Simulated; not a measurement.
`C[SiH2]BBr` + `[F][Al]([F])[Cl]` → `C[SiH2][Al]([F])[Cl]` + `FBBr`  (redistribution)

Isolated molecules relaxed with PBE0-D4/def2-TZVP; ΔE leaves out vibrations. CCSD(T)/CBS adds triple-zeta CCSD(T) − MP2 to the extrapolated MP2 energy (def2 sets, frozen cores). This one scheme is used for every species. DFT in def2-TZVPP. B3LYP here is the variant with VWN-RPA as its local correlation; programs differ in this. For Br outer-core shells are correlated without core-valence functions, which leaves a few kJ/mol of doubt a bond. Scalar relativity is left out up to krypton. One conformer a species, not always the lowest.

`C[SiH2]BBr`:

Z-matrix (Å, degrees):
```
C
Si 1 1.871
H 1 1.092 2 110.7
H 1 1.092 2 111.0 3 -120.3
H 1 1.092 2 110.7 3 119.4
B 2 2.012 1 114.0 3 -59.7
H 2 1.494 1 110.7 3 179.3
H 2 1.494 1 110.6 3 61.4
Br 6 1.904 2 120.7 1 -0.2
H 6 1.193 2 124.5 1 179.9
```

`[F][Al]([F])[Cl]`:

Cartesian coordinates in Å:
```
F -1.195 0.393 -1.120
Al -0.004 -0.039 -0.093
F 1.117 -1.113 -0.591
Cl 0.082 0.759 1.805
```

`C[SiH2][Al]([F])[Cl]`:

Cartesian coordinates in Å:
```
C 1.157 0.058 -1.194
Si -0.239 -0.722 -0.211
Al -1.056 0.710 1.582
F -0.384 2.190 1.856
Cl -2.623 0.161 2.856
H 2.009 0.281 -0.549
H 1.491 -0.618 -1.984
H 0.832 0.992 -1.657
H -1.393 -1.042 -1.099
H 0.204 -2.008 0.401
```

`FBBr`:

Z-matrix (Å, degrees):
```
B
F 1 1.309
Br 1 1.905 2 119.0
H 1 1.190 2 120.7 3 -180.0
```

Q: Is it downhill or uphill in electronic energy at CCSD(T)/CBS, and by how much? (Estimate.)

A: the program gave: Uphill: ΔE = +12.7 kJ/mol.

Q: What do these levels give: r2SCAN-D4, PBE0-D4, ωB97M-V, r2SCAN, PBE0, B3LYP, HF/def2-TZVPP, MP2/def2-TZVPP, SCS-MP2/def2-TZVPP, HF/CBS(def2), MP2/CBS(def2), CCSD/CBS(def2)? (An estimate is asked.)

A: The calculation gave: r2SCAN-D4 1.9, PBE0-D4 -5.7, ωB97M-V 2.4, r2SCAN 1.6, PBE0 -7.3, B3LYP -2.6, HF/def2-TZVPP 4.0, MP2/def2-TZVPP 12.8, SCS-MP2/def2-TZVPP 12.0, HF/CBS(def2) 7.1, MP2/CBS(def2) 17.7, CCSD/CBS(def2) 13.7 kJ/mol.

Largest T1 diagnostic among the species: 0.012.

In def2-TZVPP, CCSD(T) changes the Hartree–Fock value by +3.8 kJ/mol (the triples alone add −1.1 kJ/mol) and MP2 changes it by +8.9 kJ/mol. The D4 term adds +3.3 kJ/mol with B3LYP and +1.6 kJ/mol with PBE0; it sums over pairs of atoms, weighted by their polarisabilities, and B3LYP, whose exchange is more repulsive, gets the larger term.

Wall-clock times of runs on species here (4 to 10 atoms): PBE0-D4/def2-TZVPP single point (4 runs), 1.1 to 3.6 s each; r2SCAN-D4/def2-TZVPP single point (4 runs), 2 to 5.5 s each; B97M-V/def2-TZVPP single point (2 runs), 2.5 to 9 s each; PBE0-D4/def2-TZVP relaxation (4 runs), 5.5 to 30 s each; PBE0-D4/def2-TZVP vibrational analysis (2 runs), 12 to 65 s each; CCSD(T)/def2-TZVPP single point (4 runs), 4.7 s to 2.5 min each. They ran on 2 to 4 threads of Arm Neoverse V1 or Intel Xeon at 2.6 GHz (where recorded). Some hosts were shared with other jobs. The program was a development build.
